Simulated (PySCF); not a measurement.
I$_{2}$Sn (SMILES [I][Sn][I]), singlet, geometry from GFN2-xTB (such geometries of metal compounds can be far from the true shape) (core potentials on I, Sn).

Input for PySCF:
```python
from pyscf import gto, scf, dft

mol = gto.M(
    atom='''
Sn   -0.00085342   -0.00395542    1.15473199
I     1.08671471   -1.84536015   -0.55020954
I    -1.08590960    1.84909168   -0.53916026
''',
    basis='def2-tzvp',
    ecp={'I': 'def2-tzvp', 'Sn': 'def2-tzvp'},
    verbose=4,
)

mf = dft.RKS(mol)
mf.xc = 'm062x'
mf = mf.density_fit(auxbasis='def2-universal-jkfit')
mf.kernel()
```

Problem. Estimate the nuclear repulsion energy that DF-M062X/def2-TZVP (PySCF) returns for this input.

Solution. 289.9967 Eh

Problem. Estimate the number of basis functions that DF-M062X/def2-TZVP returns for this input.

Solution. 150

Problem. What is the computed HOMO-LUMO gap (DF-M062X/def2-TZVP)?

Solution. 5.62 eV

Problem. Roughly what does it cost on one core?

Solution. about 13 core-seconds (a rough figure).
